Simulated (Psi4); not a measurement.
CF, charge +1, singlet, at a GFN2-xTB geometry (a state made from the parent by changing its charge).

Input for Psi4:
```
memory 2 GB

molecule {
1 1
C    -0.00000000   -0.00000000   -0.68023759
F     0.00000000    0.00000000    0.45349173
}

set {
  basis 6-311g**
}

energy('scf')
print_variables()
```

Predict the number of basis functions from HF/6-311G** (Psi4 1.11).

36

What is the computed nuclear repulsion energy (HF/6-311G**)?

25.2049 Eh
